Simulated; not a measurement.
The structure below was handed to an optimiser as a first guess. C4H4B2 (intended: SMILES b1cbccc1), unrefined distance-geometry conformer 3.

```xyz
10

B      0.7647     1.3266    -0.5905
C     -0.1237     0.5923    -1.6843
B     -0.7873    -0.6590    -1.2470
C     -0.5221    -1.2110     0.1078
C      0.0570    -0.4215     1.0975
C      0.5780     0.8383     0.8076
H     -0.1913     1.0351    -2.6576
H     -0.7556    -2.2249     0.3952
H      0.1250    -0.7567     2.1331
H      0.8553     1.4808     1.6380
```
Charge 0, spin multiplicity 1.

Question: Where does a relaxation with PBE0-D3(BJ)/def2-TZVP, restricted take it?

Answer: After 7 energy evaluations the energy has fallen by 2.35 eV and the intended bonds are there. The end point (C2v): minimum.

Final geometry:
```xyz
10

B      0.3881     1.1769    -0.5412
C     -0.1105     0.6620    -1.7886
B     -0.4912    -0.5587    -1.1293
C     -0.5170    -1.2633     0.1281
C      0.0668    -0.3992     1.0782
C      0.5777     0.8976     0.8603
H     -0.1753     1.0361    -2.7957
H     -0.8727    -2.2379     0.4176
H      0.1315    -0.7776     2.0983
H      1.0028     1.4641     1.6719
```

Bonds are judged by distance (1.2 times the sum of covalent radii, 1.32 for bridging hydrogen, 1.5 where pieces are held stiffly; atoms across a flat four-ring of two O, N, S or halogen bridges, and doubly bridged s-block atoms, are not joined).
